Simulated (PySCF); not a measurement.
Choosing a molecule for a target property.

All species are isolated and taken at one optimised geometry, non-relativistic unless stated. Electronic properties by PySCF.

The conformers computed, where there is a choice (atom-mapped SMILES and torsion angles):
- `[CH2:1]=[CH:2]/[P:3]=[C:4](/[CH3:5])[c:6]1[cH:7][cH:8][cH:9][cH:10][cH:11]1`: C1–C2–P3–C4 -162°, P3–C4–C6–C7 -136°
- `[O:1]=[P:2]([OH:3])([OH:4])[c:5]1[cH:6][cH:7][cH:8][n:9][cH:10]1`: O1–P2–C5–C6 180°, H–O3–P2–O1 0°, H–O4–P2–O1 0°
- `[O:1]=[P:2]([OH:3])([OH:4])[c:5]1[cH:6][cH:7][cH:8][cH:9][n:10]1`: O1–P2–C5–C6 -29°, H–O3–P2–O1 -169°, H–O4–P2–O1 1°
- `[CH2:1]=[C:2]([CH3:3])[C:4]([CH3:5])=[N+:6]([CH3:7])[CH3:8]`: C1–C2–C4–C5 -125°
- `[CH3:1][C:2]#[N+:3][CH2:4][C:5]([CH3:6])([CH3:7])[CH3:8]`: N3–C4–C5–C6 -61°

(1) Wanted: dipole moment between 1 D and 2 D (PBE0/pcSseg-1) and HOMO–LUMO gap below 7 eV (PBE0/pcSseg-1), at GFN2-xTB geometries. Which candidate meets both?
A. `C=C/P=C(/C)c1ccccc1`
B. `C=[P@@]1(C)C=Cc2ccccc21`
C. `C[SiH](C)C`
D. `c1(P(O)(O)=O)ccccn1`
E. `O=P(O)(O)C1=CC=CN=C1`
F. `O=S(=O)(F)Cl`

(2) Wanted: HOMO energy below -12.6 eV (PBE0/pcSseg-1) and smallest rotational constant below 2 GHz (GFN2-xTB), at GFN2-xTB geometries. Which candidate meets both?
A. `C=C(C)C(C)=[N+](C)C`
B. `C=C/P=C(/C)C1=CC=CC=C1`
C. `C=[P@@]1(C)C=CC2=CC=CC=C21`
D. `O=S(=O)(F)Cl`
E. `CC#[N+]CC(C)(C)C`

## Answers

(1) A. Computed values:
| species | dipole moment | HOMO–LUMO gap |
| --- | --- | --- |
| C[SiH](C)C | 0.44 D | 9.95 eV |
| O=S(=O)(F)Cl | 1.43 D | 7.60 eV |
| C=C/P=C(/C)c1ccccc1 | 1.67 D | 4.42 eV |
| O=P(O)(O)C1=CC=CN=C1 | 2.73 D | 6.31 eV |
| C=[P@@]1(C)C=Cc2ccccc21 | 2.96 D | 3.64 eV |
| c1(P(O)(O)=O)ccccn1 | 5.15 D | 6.47 eV |

(2) E. Computed values:
| species | HOMO energy | smallest rotational constant |
| --- | --- | --- |
| CC#[N+]CC(C)(C)C | -13.20 eV | 1.027 GHz |
| C=C(C)C(C)=[N+](C)C | -11.99 eV | 1.208 GHz |
| O=S(=O)(F)Cl | -10.23 eV | 2.766 GHz |
| C=C/P=C(/C)C1=CC=CC=C1 | -6.28 eV | 0.529 GHz |
| C=[P@@]1(C)C=CC2=CC=CC=C21 | -5.33 eV | 0.666 GHz |

Timing: 8 timed runs behind this (PBE0/pcSseg-1 NMR shielding; inputs of 5 to 22 atoms) took 6.1 s to 2.4 min of wall time each (median 71 s), on one thread of Arm Neoverse N1 or Arm Neoverse V1 (where recorded). Some hosts were shared with other jobs, which can slow a run.
